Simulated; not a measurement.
Saddle point of CH$_{9}$F$_{2}$NSi$_{2}$, closed shell (CH₆F₂Si₂ ([CH3][Si]([F])([F])[SiH3]) + NH₃ → CH₅F₂NSi ([CH3][Si]([NH2])([F])[F]) + SiH₄; bonds formed: Si1–N7, Si2–H6; bonds broken: Si1–Si2, H6–N7), PBE0-D4/def2-TZVP structure:

| atom | x (Å) | y (Å) | z (Å) |
| --- | --- | --- | --- |
| Si1 | -1.0390 | 0.5580 | 0.0771 |
| Si2 | 1.0802 | -1.7104 | -0.1867 |
| F3 | -2.0611 | -0.6413 | -0.0493 |
| F4 | -2.0182 | 1.7813 | 0.4422 |
| C5 | -0.0689 | 1.1683 | -1.3573 |
| H6 | 0.4845 | -0.3198 | 1.3522 |
| N7 | -0.2390 | 0.4414 | 1.7360 |
| H8 | 1.3093 | -3.0210 | 0.5150 |
| H9 | 0.3994 | -2.1296 | -1.4623 |
| H10 | 2.4554 | -1.3287 | -0.6703 |
| H11 | 0.0843 | 0.3729 | -2.0867 |
| H12 | 0.9191 | 1.4981 | -1.0266 |
| H13 | -0.5874 | 2.0107 | -1.8242 |
| H14 | -0.8533 | 0.0100 | 2.4248 |
| H15 | 0.1347 | 1.3101 | 2.1159 |

Energies are electronic, without zero-point energy. Barriers and step energies count from the start structure reached by relaxing down the imaginary mode; all methods use the PBE0-D4 structures, on which another method's saddle can fall below an end. Computed with an electronic-structure code (basis: def2-TZVPP, with def2-QZVPP for the basis limit); correlated methods freeze the cores. B3LYP uses VWN-RPA correlation. Extrapolation: Hartree–Fock as exp(−7.88 √X), correlation as X^−2.97.

```csv
method,barrier (kcal/mol),step energy (kcal/mol)
SPW92,?,-12.18
PBE-D4,33.81,-11.79
BLYP-D4,37.09,-14.81
r2SCAN-D4,?,-15.89
B97M-V,?,-16.00
PBE0-D4,36.34,-14.00
B3LYP-D4,39.10,-16.45
r2SCAN0-D4,37.76,-16.99
BHLYP-D4,42.50,-18.55
CAM-B3LYP-D4,40.39,-18.25
wB97X-V,41.49,-16.45
wB97M-V,38.54,-17.42
B2PLYP,40.77,-18.35
PBE-QIDH,39.05,-16.92
RPA on PBE,41.04,-17.59
HF,50.85,-23.95
MP2,40.18,-18.71
CCSD,42.54,-18.49
CCSD(T),40.61,-17.50
```

Problem. Fill in the withheld barriers. (To be estimated.)

Solution. The calculation gives: B97M-V 38.54; r2SCAN-D4 36.32; SPW92 27.15 kcal/mol. Each is the energy of the saddle less that of the start structure, by the same method.

For comparison, the barrier by CCSD(T) at an estimated basis limit (MP2 extrapolated from triple and quadruple zeta, plus CCSD(T) − MP2 in triple zeta) is 40.78 kcal/mol.

The T1 diagnostic stays at or below 0.012. The start structure is not quite a true minimum (one mode of 43i cm⁻¹).

Labels in which every atom is bracketed show which atoms are joined, not bond orders.

For scale, one of the runs: CCSD(T)/def2-TZVPP, 334 basis functions, launched by `dft run in.yaml --threads 5 --pin off --events-out ev --progress --plain --max-ram 66560MiB --backend cuda --devices 0, --max-vram 37GiB`. Hardware: 5 CPU threads of an AMD EPYC 7R13 and a share of one NVIDIA H100, shared host. Wall time 25 s; peak host memory 0.85 GiB.
